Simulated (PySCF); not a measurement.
**Computed vibrations of [Ra(H2O)]2+**

[Ra(H2O)]2+ (singlet). PySCF 2.14.0, RKS BP86, Ra CRENBL with ECP78, O def2-SVP, H def2-SVP; non-relativistic Hamiltonian with scalar-relativistic core potentials where named; density fitting; no spin-orbit coupling. Central differences of gradients.

```xyz
4

Ra    0.0000    0.0000   -0.2028
O     0.0000    0.0000    2.4758
H     0.7691    0.0000    3.0919
H    -0.7691    0.0000    3.0919
```

Run from Python with OMP_NUM_THREADS=2. Where DIIS fails, smearing, a level shift and second-order steps follow.
It took 12 s on 2 threads of Intel(R) Xeon(R) Platinum 8375C CPU @ 2.90GHz (Ice Lake), with other jobs on the host.

Question: What are the harmonic wavenumbers and infrared intensities?

Answer: Modes are labelled in C2v; negative numbers are unstable modes, those under 60 cm⁻¹ near the noise; a finer grid moves soft modes by up to 10 cm⁻¹.
```tsv
cm⁻¹	km/mol	symmetry
276	10.4	a1
498	78.3	b2
527	326.3	b1
1638	80.5	a1
3600	215.8	a1
3651	222.0	b2
```

Question: Is this a minimum?

Answer: Yes. Ideal gas at 298.15 K and 1 bar: S = 273.0 J/(mol K), Cp = 50.9 J/(mol K), H − H(0 K) = 12.2 kJ/mol (rigid rotor, harmonic modes, spin degeneracy alone).
